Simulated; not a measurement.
Consider the redistribution: `C[S][Ge][Cl]` + `N[Si]N` → `C[S][Ge][NH2]` + `N[Si]Cl`.

Isolated molecules relaxed with PBE0-D4/def2-TZVP; ΔE leaves out vibrations. CCSD(T)/CBS adds triple-zeta CCSD(T) − MP2 to the extrapolated MP2 energy (def2 sets, frozen cores). This one scheme is used for every species. DFT in def2-TZVPP. B3LYP here is the variant with VWN-RPA as its local correlation; programs differ in this. For Ge outer-core shells are correlated without core-valence functions, which leaves a few kJ/mol of doubt a bond. Scalar relativity is left out up to krypton. One conformer a species, not always the lowest.

`C[S][Ge][Cl]`:

```xyz
7

C     0.871    0.385    0.151
S     0.427   -1.365    0.051
Ge   -1.743   -1.642   -0.315
Cl   -2.464    0.439   -0.404
H     1.331    0.566    1.122
H     1.589    0.603   -0.638
H    -0.010    1.014    0.034
```

`N[Si]N`:

Cartesian coordinates in Å:
```
N -1.299 0.162 0.138
Si -0.209 -0.955 -0.576
N 1.287 -0.218 -0.172
H -2.293 0.011 0.077
H -1.077 1.006 0.645
H 1.437 0.636 0.345
H 2.154 -0.642 -0.458
```

`C[S][Ge][NH2]`:

```xyz
9

C     1.902    0.664    0.081
S     0.631   -0.611    0.301
Ge   -1.183    0.516   -0.358
N    -2.362   -0.843   -0.094
H     2.650    0.308   -0.627
H     2.381    0.865    1.038
H     1.467    1.590   -0.299
H    -3.342   -0.722   -0.288
H    -2.144   -1.767    0.247
```

`N[Si]Cl`:

Cartesian coordinates in Å:
```
N -0.170 0.514 -0.374
Si -0.713 -1.022 0.113
Cl 0.907 -1.533 1.355
H -0.716 1.084 -1.003
H 0.692 0.956 -0.090
```

```csv
level,ΔE (kcal/mol),difference from CCSD(T)/CBS
PBE-D4,4.5,1.2
r2SCAN-D4,4.1,0.8
PBE0-D4,4.2,0.9
B3LYP-D4,5.1,1.8
ωB97X-V,3.3,0.0
ωB97M-V,3.4,0.1
B2PLYP,4.0,0.7
PBE,4.3,1.0
r2SCAN,4.1,0.8
PBE0,4.0,0.7
B3LYP,4.9,1.6
HF/def2-TZVPP,4.0,0.7
MP2/def2-TZVPP,2.6,-0.7
SCS-MP2/def2-TZVPP,2.7,-0.6
CCSD/def2-TZVPP,2.9,-0.4
CCSD(T)/def2-TZVPP,3.0,-0.3
HF/def2-QZVPP,4.2,0.9
MP2/def2-QZVPP,2.8,-0.5
SCS-MP2/def2-QZVPP,2.9,-0.4
HF/CBS(def2),4.2,0.9
MP2/CBS(def2),2.9,-0.4
CCSD/CBS(def2),3.2,-0.1
CCSD(T)/CBS,3.3,0
```

Largest T1 diagnostic among the species: 0.014.

In def2-TZVPP, CCSD(T) changes the Hartree–Fock value by −1.0 kcal/mol (the triples alone add +0.1 kcal/mol) and MP2 changes it by −1.4 kcal/mol.

CCSD(T)/CBS has its own doubt, a few kJ/mol and more with outer-core shells, so smaller differences from it don't rank the levels.

Wall-clock times of runs on species here (5 to 9 atoms): PBE-D4/def2-TZVPP single point (4 runs), 0.95 to 2.9 s each on 2 to 4 threads; B97M-V/def2-TZVPP single point (3 runs), 3 to 7 s each on 2 to 4 threads; B3LYP-D4/def2-TZVPP single point (4 runs), 1.2 to 6.5 s each on 2 to 4 threads; CCSD(T)/def2-TZVPP single point (4 runs), 5.5 to 83 s each on 2 to 4 threads, plus one NVIDIA H100 GPU for one of the runs; MP2/def2-QZVPP single point, 23 s on 2 threads; CCSD(T)/def2-QZVPP single point (2 runs), 20 s to 6.5 min each on 2 threads, plus one NVIDIA H100 GPU for one of the runs. They ran on AMD EPYC 7R13 or Arm Neoverse V1 (where recorded). Some hosts and some GPUs were shared, and the program was a development build.
